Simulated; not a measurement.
Reactions of `C[SiH]([AlH2])[SiH3]`.

Gas-phase electronic energies from the program, PBE0-D4/def2-TZVP geometries. CCSD(T)/CBS adds triple-zeta CCSD(T) − MP2 to the extrapolated MP2 energy (def2 sets, frozen cores). This one scheme is used for every species. Triplets are unrestricted, without spin–orbit coupling. def2 core potentials past Kr. For Sb outer-core shells are correlated without core-valence functions, which leaves a few kJ/mol of doubt a bond. Each species was taken in one conformer, which may not be the lowest.

(1) Order these by ΔE at CCSD(T)/CBS, lowest first. (Estimate.)
A. `C[SiH]([AlH2])[SiH3]` + H₂O → `C[SiH](O)[SiH3]` + `[AlH3]`
B. `C[SiH]([AlH2])[SiH3]` + SiH₄ → `[AlH2][SiH]([SiH3])[SiH3]` + CH₄
C. `C[SiH]([AlH2])[SiH3]` → `[AlH2][SiH2][SiH3]` + `[CH2]` (triplet)
D. `C[SiH]([AlH2])[SiH3]` → `[AlH2][SiH3]` + `C[SiH]`
E. `C[SiH]([AlH2])[SiH3]` + `C=C(O)O` → `C[SiH](O)[SiH3]` + `C=[C](O)[AlH2]`
F. `C[SiH]([AlH2])[SiH3]` + stibine → `C[SiH]([AlH2])[SbH2]` + SiH₄
G. `C[SiH]([AlH2])[SiH3]` + `C=N` → `C=N[SiH](C)[SiH3]` + `[AlH3]`
H. `C[SiH]([AlH2])[SiH3]` + silanol → `C[SiH]([AlH2])O[SiH3]` + SiH₄

Largest T1 diagnostic: 0.014, for `[SbH3]`.

Results:

(1) E (-123.2 kJ/mol), H (-91.6 kJ/mol), A (-72.5 kJ/mol), F (-57.3 kJ/mol), B (-33.9 kJ/mol), G (-24.9 kJ/mol), D (+237.7 kJ/mol), C (+467.5 kJ/mol).

Wall-clock times of runs on species here (3 to 14 atoms): PBE0-D4/def2-TZVP relaxation (19 runs), 0.8 s to 2.9 min each; PBE0-D4/def2-TZVP vibrational analysis (16 runs), 0.8 s to 4 min each. They ran on 2 to 4 threads of various AMD EPYC, Arm Neoverse and Intel Xeon processors (where recorded). Some hosts were shared, so the times are rough. The program was a development build.
